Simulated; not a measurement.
## Molecular dynamics of CH₅ClO₂Si

input.yaml

```yaml
crystal:
  periodic: [false, false, false]
  atoms:
    - { symbol: Si, position_ang: [0.011364, -0.081773, -0.024388] }
    - { symbol: Cl, position_ang: [-0.458103, 0.081009, 2.108757] }
    - { symbol: H, position_ang: [1.429755, 0.184957, -0.239331] }
    - { symbol: O, position_ang: [-0.899203, 1.056328, -0.800932] }
    - { symbol: C, position_ang: [-2.230889, 1.548521, -0.914315] }
    - { symbol: H, position_ang: [-2.660819, 1.702356, 0.065988] }
    - { symbol: H, position_ang: [-2.17969, 2.48692, -1.43983] }
    - { symbol: H, position_ang: [-2.836103, 0.850075, -1.474799] }
    - { symbol: O, position_ang: [-0.318985, -1.655236, -0.455102] }
    - { symbol: H, position_ang: [-0.978528, -2.302256, -0.266948] }
basis:
  gaussian: { orbitals: "6-31G" }
hamiltonian:
  xc: hf
md:
  timestep: 0.5
  n_steps: 500
  ensemble: nve
  temperature: 1000.0
  initial_velocities: maxwell_boltzmann
  seed: 443760
  masses: [{ species: H, mass: 10.0 }]
```

Launched with:

```bash
$ dft run input.yaml --threads 1 --pin off --max-ram 2048MiB --backend cpu --events-out ev --progress --plain --runs-dir out
```

It starts from a relaxed structure.

Output, in part (step lines, the closing report, with atoms numbered from 0):

```
md step     0: t =     0.00 fs  T =  1000.0 K  F+E_penalty+E_count = -25547.98587054 eV  E_kin = 1.034080 eV  conserved = -25546.95179055 eV  (34 SCF iters)
md step     1: t =     0.50 fs  T =   992.5 K  F+E_penalty+E_count = -25547.97810991 eV  E_kin = 1.026366 eV  conserved = -25546.95174365 eV  (36 SCF iters)
md step     2: t =     1.00 fs  T =   970.8 K  F+E_penalty+E_count = -25547.95554829 eV  E_kin = 1.003916 eV  conserved = -25546.95163204 eV  (36 SCF iters)
md step     3: t =     1.50 fs  T =   936.5 K  F+E_penalty+E_count = -25547.91991440 eV  E_kin = 0.968451 eV  conserved = -25546.95146366 eV  (36 SCF iters)
md step     4: t =     2.00 fs  T =   892.2 K  F+E_penalty+E_count = -25547.87383950 eV  E_kin = 0.922588 eV  conserved = -25546.95125131 eV  (36 SCF iters)
md step     5: t =     2.50 fs  T =   841.0 K  F+E_penalty+E_count = -25547.82065349 eV  E_kin = 0.869641 eV  conserved = -25546.95101202 eV  (36 SCF iters)
md step     6: t =     3.00 fs  T =   786.5 K  F+E_penalty+E_count = -25547.76411794 eV  E_kin = 0.813353 eV  conserved = -25546.95076522 eV  (37 SCF iters)
md step     7: t =     3.50 fs  T =   732.6 K  F+E_penalty+E_count = -25547.70811768 eV  E_kin = 0.757586 eV  conserved = -25546.95053157 eV  (37 SCF iters)
[... lines left out ...]
md step   497: t =   248.50 fs  T =   601.2 K  F+E_penalty+E_count = -25547.57277369 eV  E_kin = 0.621639 eV  conserved = -25546.95113460 eV  (37 SCF iters)
md step   498: t =   249.00 fs  T =   610.1 K  F+E_penalty+E_count = -25547.58209457 eV  E_kin = 0.630888 eV  conserved = -25546.95120665 eV  (37 SCF iters)
md step   499: t =   249.50 fs  T =   613.0 K  F+E_penalty+E_count = -25547.58516553 eV  E_kin = 0.633941 eV  conserved = -25546.95122455 eV  (59 SCF iters)
md step   500: t =   250.00 fs  T =   609.8 K  F+E_penalty+E_count = -25547.58178150 eV  E_kin = 0.630599 eV  conserved = -25546.95118229 eV  (59 SCF iters)
Total energy: -25547.58178150 eV, -938.8563136973 hartree
Atom 0 at    -0.003868    -0.116649     0.057974 Å, force    -1.513578     0.249327     0.116202 eV/Å
Atom 1 at    -0.348215     0.060205     2.155135 Å, force     0.055115     0.099286     1.037236 eV/Å
Atom 2 at     1.304791     0.349761    -0.257908 Å, force     0.987866    -0.285866    -0.229944 eV/Å
Atom 3 at    -1.018968     0.997186    -0.601660 Å, force    -1.621264     0.584908    -1.145608 eV/Å
Atom 4 at    -2.296159     1.607054    -1.072595 Å, force     3.435754     0.068017    -1.038010 eV/Å
Atom 5 at    -2.900831     1.765929    -0.234956 Å, force    -0.757575     0.522402     0.901315 eV/Å
Atom 6 at    -1.976859     2.521964    -1.631866 Å, force    -0.624252    -0.879065     1.111047 eV/Å
Atom 7 at    -2.745006     0.951932    -1.778950 Å, force    -0.362980    -0.572792    -0.236686 eV/Å
Atom 8 at    -0.319162    -1.719690    -0.216757 Å, force     0.464390     0.151216    -0.608001 eV/Å
Atom 9 at    -0.983962    -2.368398    -0.356995 Å, force    -0.063476     0.062568     0.092450 eV/Å
Dipole moment:    -0.466561    -0.022507    -0.818759 e Å
```

The steps, from the saved trajectory:

```tsv
time (fs)	T (K)	potential energy less start (eV)	conserved less start (meV/atom)
0.0	1000	0.000	0.00
8.0	620	0.394	0.12
16.0	456	0.564	0.14
24.0	575	0.440	0.06
32.0	556	0.460	0.08
40.0	473	0.546	0.13
48.0	475	0.544	0.10
56.0	672	0.339	0.05
64.0	440	0.581	0.15
72.0	482	0.537	0.13
80.0	557	0.459	0.06
88.0	390	0.632	0.12
96.0	335	0.689	0.17
104.0	473	0.546	0.10
112.0	525	0.492	0.08
120.0	467	0.552	0.15
128.0	554	0.462	0.13
136.0	662	0.350	0.07
144.0	519	0.499	0.11
152.0	393	0.629	0.15
160.0	613	0.400	0.05
168.0	489	0.529	0.07
176.0	235	0.792	0.16
184.0	494	0.524	0.08
192.0	471	0.548	0.08
200.0	359	0.664	0.13
208.0	399	0.623	0.13
216.0	594	0.421	0.09
224.0	616	0.398	0.11
232.0	472	0.547	0.12
240.0	487	0.531	0.10
248.0	587	0.428	0.08
```

All steps were run. The conserved energy stayed within 0.19 meV per atom of its start (net change 0.061 meV per atom), so the integration is sound. Over the second half the temperature averaged 0.50 of the 1000 K drawn at the start: a run that starts near a minimum puts about half its kinetic energy into the potential. A run of 0.25 ps of so small a system gives no equilibrium averages. Limits of this set-up: no polarisation functions.

The same pairs are bonded in the first frame and the last. Pairs count as bonded within 1.25 times the sum of covalent radii (0.12 Å more for H–H).

Last frame:

```xyz
10
Properties=species:S:1:pos:R:3
Si -0.004 -0.117 0.058
Cl -0.348 0.060 2.155
H 1.305 0.350 -0.258
O -1.019 0.997 -0.602
C -2.296 1.607 -1.073
H -2.901 1.766 -0.235
H -1.977 2.522 -1.632
H -2.745 0.952 -1.779
O -0.319 -1.720 -0.217
H -0.984 -2.368 -0.357
```

Time of the run: 13 min on 1 thread of Arm Neoverse V1, on a shared host, peak memory 0.12 GiB.
